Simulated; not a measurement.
C₂H₈OSi, singlet: at the start structure of a reaction step.

The input file, in.yaml:

```yaml
crystal:
  periodic: [false, false, false]
  atoms:
    - {symbol: Si, position_ang: [-0.097833, -0.068323, -0.526882]}
    - {symbol: C, position_ang: [0.819088, 1.336076, 0.292050]}
    - {symbol: O, position_ang: [0.947854, -1.181788, -1.165400]}
    - {symbol: H, position_ang: [1.517280, -0.896356, -1.880100]}
    - {symbol: H, position_ang: [-0.947395, 0.504231, -1.615918]}
    - {symbol: C, position_ang: [-1.151525, -1.002134, 0.685308]}
    - {symbol: H, position_ang: [0.116199, 2.060390, 0.713733]}
    - {symbol: H, position_ang: [1.455410, 0.969444, 1.101849]}
    - {symbol: H, position_ang: [1.453003, 1.869917, -0.421168]}
    - {symbol: H, position_ang: [-1.891393, -0.342591, 1.146174]}
    - {symbol: H, position_ang: [-0.536802, -1.431886, 1.480345]}
    - {symbol: H, position_ang: [-1.683786, -1.817082, 0.190008]}
basis:
  gaussian: {orbitals: def2-TZVPP}
hamiltonian: {xc: {name: r2SCAN0}, dispersion: d4}
```

Run by:

```bash
dft run in.yaml --threads 4 --pin off --events-out ev --progress --plain --max-ram 9574MiB
```

The run's output:

```
Functional definition: r2SCAN0
  name "r2SCAN0"
  cite "Bursch, Neugebauer, Ehlert & Grimme, J. Chem. Phys. 156, 134105 (2022) doi:10.1063/5.0086040"
  cite "Furness, Kaplan, Ning, Perdew & Sun, J. Phys. Chem. Lett. 11, 8208 (2020) doi:10.1021/acs.jpclett.0c02405"
  cite "Furness, Kaplan, Ning, Perdew & Sun, J. Phys. Chem. Lett. 11, 9248 (2020) doi:10.1021/acs.jpclett.0c03077"
  parent r2scan
  parameter a = 0.25
  parameter k0 = 0.174
  parameter k1 = 0.065
  parameter a1 = 4.9479
  exchange = (1 - a)*r2scan_x(k0 = k0, k1 = k1, a1 = a1) + a*exact_x
  correlation = r2scan_c
1274 factors; their error is unknown
mean field evaluation 1: about -12118.5055 eV, gradient 7.6e1 eV
mean field evaluation 2: about -12114.7600 eV, gradient 8.6e1 eV
mean field evaluation 4: about -12129.6255 eV, gradient 3.1e0 eV
mean field evaluation 8: about -12129.6463 eV, gradient 2.3e-2 eV
mean field evaluation 16: about -12129.6601 eV, gradient 2.7e-5 eV
mean field -12129.66007071 eV, -445.7567858197 hartree, gradient 2.7e-5 eV, S^2 0.000000; 0 other end points of the search recorded, 0 dependent functions left out
reference -12129.66008067 eV, -445.7567861856 hartree; 21, 21 occupied and 226, 226 virtual orbitals, 1274 factors
Total energy: -12129.72141848 eV, -445.7590403087 hartree
```

The lines “mean field evaluation” count trial sets of orbitals through the whole run, from several starts and some on an approximate energy, so they need not fall steadily or lie above the final value.

The run took about 3.9 s on 4 CPU threads of an Arm Neoverse V1 (shared host).
